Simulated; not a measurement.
Exchange energies: the exact (Fock) value of the Kohn-Sham orbitals and density-functional approximations, as 100 (|E| - |E exact|)/|E exact|, negative where the magnitude is too small. Species: Se4+ [Ar] 3d10 4s2; Mn2+ [Ar] 3d5; Cm+ [Rn] 5f7 7s2; B2+ [He] 2s1. Calculated with a radial shooting solver on a logarithmic mesh with Libxc functionals: non-relativistic Kohn-Sham, PBE, spin-polarised, spherical densities, point nucleus. Every spin shell is full or empty, so the densities are truly spherical. Functionals are evaluated on that one density, not self-consistently.

functional           Se4+      Mn2+       Cm+       B2+
exact (hartree)  -84.0822  -50.6279  -462.192  -3.21950
LDA                 -5.62     -6.54     -3.50    -13.35
B88                 +0.17     +0.13     +0.06     -0.27
RPBE                -0.03     0.00     -0.23     +0.38
PW91                +0.12     +0.05     +0.04     -0.93
WC                  -0.91     -1.15     -0.57     -3.29
AM05                -5.13     -5.86     -3.34    -10.40
SOGGA               -2.51     -2.91     -1.67     -5.75
G96                 +0.42     +0.32     +0.47     -0.09
EV93                +0.21     +0.59     -0.55     +4.49
APBE                +0.55     +0.59     +0.21     +0.32
r2SCAN              +0.03     +0.06     -0.23     -0.10
TASK                -2.45     -2.69     -1.71     -1.38

Time and hardware: 4 timed runs behind this took 0.09 to 0.36 s of wall time each, on one thread (processor not recorded).
